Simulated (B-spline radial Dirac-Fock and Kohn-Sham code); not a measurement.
## Core and valence levels of Ds⁸⁶⁺

System: darmstadtium as Ds⁸⁶⁺ in the configuration [Ar] 3d6 (predicted ground configuration); nuclear rms radius 6.0522 fm (A = 282).

Model: Dirac-Fock energy differences between relaxed states, corrected for Breit and QED terms. Program: a radial finite-basis atomic code. Correlation and solid-state effects are left out. Energies are counted from the vacuum level.

All terms are in eV, carry their sign (relaxation lowers the binding energy) and add up to the binding energy; ⟨r⟩ is the mean radius of the orbital in the initial state.

| subshell | −ε (Koopmans) | relaxation | Gaunt | retardation | self-energy | vacuum polarisation | binding energy | ⟨r⟩ (bohr) |
| --- | --- | --- | --- | --- | --- | --- | --- | --- |
| K | 190737.0 | -62.93 | -1010.40 | 96.20 | -748.22 | 252.60 | 189264.2 | 0.010 |
| L1 | 44408.6 | -18.66 | -138.95 | 11.69 | -143.04 | 48.46 | 44168.1 | 0.042 |
| L2 | 43409.1 | -24.65 | -226.05 | 14.99 | -30.44 | 11.50 | 43154.5 | 0.032 |
| L3 | 33524.0 | -16.18 | -123.33 | 32.41 | -13.69 | -1.07 | 33402.2 | 0.045 |
| M1 | 16660.7 | -2.83 | -34.74 | 3.58 | -35.54 | 12.50 | 16603.6 | 0.107 |
| M2 | 16222.4 | -3.73 | -53.76 | 3.42 | -8.96 | 3.42 | 16162.8 | 0.099 |
| M3 | 13649.0 | -2.22 | -29.81 | 8.52 | -4.81 | -0.28 | 13620.4 | 0.119 |
| M4,5 | 12798.9 | -3.01 | -18.84 | 3.11 | 0.39 | -0.30 | 12780.3 | 0.107 |

For the deepest level, K (1s), the Breit terms make up -0.483 % of the binding energy, QED -0.262 % and orbital relaxation -0.033 %.

Spin-orbit splittings: 2p 9752.3 eV, 3p 2542.4 eV.

Going to the tabulated ground configuration of the next ion removes an electron from M4,5 (3d), computed at 12780.3 eV. NIST lists 12600 ± 240 eV as the ionisation energy of this species (theoretical), -180.27 eV from the computed value, within the stated uncertainty.
